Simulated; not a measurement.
The numbers below are computed, except where a source is named.
Po48+, configuration [Kr].

Code: a radial shooting solver on a logarithmic mesh with Libxc functionals. Model: scalar-relativistic Kohn-Sham, PBEsol, spin-polarised, spherical densities, finite nucleus; Fermi nuclear charge, rms radius 5.5628 fm.

Energy parts (hartree):
part                       energy
total                 -20551.0708
kinetic                23593.5733
electron-nucleus      -47899.8459
Hartree                 4053.4127
exchange-correlation    -298.2109

Orbitals (lengths in bohr, moments of r in powers of bohr; r(max) is where P^2 peaks):
| orbital | occ. | eigenvalue (hartree) | <r^2> | r(max) | <r> |
|---|---|---|---|---|---|
| 1s | 2 | -3514.901 | 0.0003358 | 0.009484 | 0.01554 |
| 2s | 2 | -708.6080 | 0.005067 | 0.05526 | 0.06535 |
| 2p | 6 | -618.1353 | 0.004349 | 0.04621 | 0.05962 |
| 3s | 2 | -237.0629 | 0.03173 | 0.1549 | 0.1666 |
| 3p | 6 | -211.1321 | 0.03275 | 0.1552 | 0.1682 |
| 3d | 10 | -186.2786 | 0.02681 | 0.1260 | 0.1518 |
| 4s | 2 | -111.2261 | 0.1256 | 0.3294 | 0.3343 |
| 4p | 6 | -101.5853 | 0.1356 | 0.3416 | 0.3461 |

The highest occupied level is 4p at -2764.3 eV. Summed over all electrons, <r^2> = 1.630 bohr^2, which gives a Langevin (diamagnetic) susceptibility term of -1.29 x 10^-6 cm^3/mol. The electron density at the nucleus is 3.487e+06 e/bohr^3 (large components only). The density falls to 0.001 e/bohr^3 at r = 0.89 bohr.

Timing: the run behind this needed 0.18 s on one thread (processor not recorded).
